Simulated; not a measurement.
All-electron atom: the polonium ion Po+ in [Hg] 6p3. Method: Dirac Kohn-Sham, LDA (Slater exchange, Perdew-Wang correlation), spin-unpolarised, spherical densities, point nucleus; open shells are shared between the two j in proportion to 2j + 1; speed of light set to 171.295 atomic units (1.25 times the physical value, a model run); computed with a radial shooting solver on a logarithmic mesh with Libxc functionals.

Normalised radial functions P(r) = r R(r) (large component), r in bohr:

| r | 5p1/2 |
|---|---|
| 0.0011 | 0.0081 |
| 0.001491 | 0.0116 |
| 0.00202 | 0.0169 |
| 0.002738 | 0.0249 |
| 0.003711 | 0.0372 |
| 0.005029 | 0.0559 |
| 0.00687 | 0.0847 |
| 0.009311 | 0.1253 |
| 0.01262 | 0.1801 |
| 0.0171 | 0.2467 |
| 0.02318 | 0.3118 |
| 0.03141 | 0.3445 |
| 0.04257 | 0.2948 |
| 0.0577 | 0.1146 |
| 0.07819 | -0.1830 |
| 0.106 | -0.4476 |
| 0.1436 | -0.4133 |
| 0.1946 | 0.0506 |
| 0.2638 | 0.6065 |
| 0.3575 | 0.5951 |
| 0.4845 | -0.1745 |
| 0.6567 | -1.0364 |
| 0.8971 | -1.2263 |
| 1.216 | -0.7836 |
| 1.648 | -0.2975 |
| 2.233 | -0.0645 |
| 3.027 | -0.0071 |
| 4.102 | -0.0003 |
| 5.559 | 0.0000 |
| 7.534 | 0.0000 |

5p1/2: eigenvalue -123.32 eV, 3 radial nodes at r = 0.0655, 0.190, 0.458 bohr, <r> = 0.897 bohr, 90 % of the charge inside 1.29 bohr.

The calculation behind this needed 0.16 s (wall time) on one thread (processor not recorded).
